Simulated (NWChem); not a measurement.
Species: CH₈AlN; SMILES of its parts N.[CH3][AlH2]

```xyz
11

Al    -0.7203     0.1105    -0.0013
H     -1.5066    -0.2138     1.3658
H     -1.5087    -0.2155    -1.3669
C      0.5752     1.6264    -0.0010
H      0.4096     2.3030     0.8474
H      0.4993     2.2336    -0.9121
H      1.6247     1.3012     0.0673
N      0.5363    -1.5723    -0.0018
H      1.1367    -1.6012    -0.8263
H     -0.0274    -2.4229    -0.0013
H      1.1373    -1.6006     0.8222
```
Atoms are numbered in this order, from 1.

This is a stationary point of B3LYP/6-31G* (spherical d) (NWChem), point group C1. 

Task: Is it a minimum? If not, what does it relax to?

Result: No. It has an imaginary frequency of 114i cm⁻¹. Following that mode (on a finer grid) lowers the energy by 0.7 kcal/mol and ends, with real frequencies alone, at point group Cs:
```xyz
11

Al    -0.7009     0.1065    -0.1284
H     -1.6684    -0.1314     1.1363
H     -1.3011    -0.2849    -1.5702
C      0.5960     1.6104    -0.0378
H      1.1225     1.6692     0.9254
H      0.0808     2.5731    -0.1622
H      1.3601     1.5699    -0.8269
N      0.5399    -1.5650     0.1348
H      1.2469    -1.6315    -0.5980
H     -0.0148    -2.4209     0.1068
H      1.0238    -1.5402     1.0327
```
